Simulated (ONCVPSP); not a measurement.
# Varying the ONCV potential for As

Base potential:

ONCVPSP 4.0.1 input, shortened (lines: element, Z, core and valence counts, functional; n l f; lmax; l rc ep ncon nbas qcut; lloc lpopt rc5 dvloc0; l nproj debl; icmod fcfact rcfact), PBE, scalar-relativistic:

```
  As 33.00    5    3        4      upf
    1    0    2.00
    2    0    2.00
    2    1    6.00
    3    0    2.00
    3    1    6.00
    3    2   10.00
    4    0    1.75
    4    1    3.25
    2
    0    1.65    0.00    4    8    3.70
    1    1.55    0.00    3    8    4.60
    2    1.00    0.00    3    8   17.90
    4    1    0.90    0.00
    0    1    0.60
    1    2    3.00
    2    3    1.00
    0    0.00    0.00
```

In the d channel the program set the typed energies aside and used -1.509, 0.250, 1.250 Ha.

All-electron outer shells of the reference configuration (PBE, scalar-relativistic, ld1.x):

| shell | level (eV) | outermost node (bohr) | outermost maximum (bohr) |
| --- | --- | --- | --- |
| 3s | -190.74 | 0.25 | 0.52 |
| 3p | -134.11 | 0.22 | 0.52 |
| 3d | -41.07 | – | 0.47 |
| 4s | -14.72 | 0.73 | 1.61 |
| 4p | -5.36 | 0.78 | 1.97 |

Cutoffs, loose and tight: the cutoffs (Ha) at which the residual kinetic energy of the hardest occupied pseudo-wave falls to 1 and 0.1 mHa per electron. They do not see the model core or the augmentation charge, which bear on the density cutoff. Test errors are all-electron minus pseudo excitation energies from the reference, over the configurations 3d10 4s2 4p3; 3d10 4s2 4p2; 3d10 4s2 4p1; 3d9 4s2 4p3. A dash means not determined; rows that change the core or the reference have their own tests.

A true bound ghost makes a file unfit for plane-wave use even where its test errors are small: the radial tests pick states by their node count and pass the ghost by.

```tsv
change	outcome	cutoff, loose	cutoff, tight	bound ghosts	GHOST(+) flags above zero	largest test error (meV)
base	generated, projector energies reset by the program	116 Ha	130 Ha	s	p	-449
s: nbas 7	generated, projector energies reset by the program	116 Ha	130 Ha	s	p	-454
local potential polynomial inside 0.95 bohr (lpopt 5, dvloc0 0 Ha)	generated, projector energies reset by the program	116 Ha	130 Ha	s	p	-405
```

Question: What comes out with this change to the base: core [Ar] 3d10, valence charge 5; reference 4s2 4p3; waves now 4s: rc 1.20 bohr, ncon 4, nbas 8, qcut 4.7 1/bohr, 3 projectors, debl 1.5 Ha; 4p: rc 2.25 bohr, ncon 5, nbas 10, qcut 4.3 1/bohr, 1 projector; local potential polynomial inside 0.80 bohr (lpopt 5, dvloc0 0 Ha)?

Answer: outcome: failed: optimize: ERROR ps0norm > uunorm, code will stop. Cause: the continuity conditions at rc already need more norm inside rc than the all-electron wave has, so norm conservation cannot be met.

Question: What comes out with this change to the base: s: qcut 5.6?

Answer: outcome: failed: ERROR pspot: first pseudo wave function has node, program will stop. Cause: the optimised pseudo-wave of the first projector has a node, so the radial equation cannot be inverted for a potential.

Cost: 5 timed runs behind this (2 unconverged or failed) lasted 0.43 to 9.9 s of wall time each (median 9.1 s), on one thread (processor not recorded).
